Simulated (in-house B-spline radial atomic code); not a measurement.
Successive ionisation energies of protactinium; each step leads to the configuration of the next row (after the last: [Ne] 3s2 3p1/2(2) 3p3/2(3)). Dirac energy differences include first-order Breit, QED and recoil terms. NIST's values go from ground level to ground level; the uncertainty of those that are theory runs from under 0.1 % in few-electron ions to several per cent in heavy many-electron ones. Computed with an all-electron radial atomic-structure program (B-spline basis): Dirac-Hartree-Fock, jj configuration that fills j = l - 1/2 first, finite nuclei.

A number in brackets counts the electrons of a j subshell.

```csv
ion,configuration,ionisation energy (eV),tabulated value (eV),tabulated kind,computed minus tabulated (eV),highest orbital,largest mean radius (bohr)
Pa67+,[Ar] 3d3/2(4) 3d5/2(2),7860.4,7870,tabulated theory,-10,3d5/2,0.15112
Pa68+,[Ar] 3d3/2(4) 3d5/2(1),?,?,tabulated theory,?,?,?
Pa69+,[Ar] 3d3/2(4),8411.2,8410,tabulated theory,1,3d3/2,0.14978
Pa70+,[Ar] 3d3/2(3),?,?,tabulated theory,?,?,?
Pa71+,[Ar] 3d3/2(2),8777.2,8780,tabulated theory,-3,3d3/2,0.14832
Pa72+,[Ar] 3d3/2(1),8962.6,8960,tabulated theory,3,3d3/2,0.1476
Pa73+,[Ne] 3s2 3p6,9464.0,9460,tabulated theory,4,3p3/2,0.14688
```

Problem. Fill in the row of Pa68+.

Solution. ionisation energy (eV): 8034.2; tabulated value (eV): 8040; computed minus tabulated (eV): -6; highest orbital: 3d5/2; largest mean radius (bohr): 0.15045.

Problem. Fill in the row of Pa70+.

Solution. ionisation energy (eV): 8593.4; tabulated value (eV): 8590; computed minus tabulated (eV): 3; highest orbital: 3d3/2; largest mean radius (bohr): 0.14905.

Cost: 8 timed runs behind this took 0.15 to 0.38 s of wall time each (median 0.3 s), on one thread (processor not recorded).
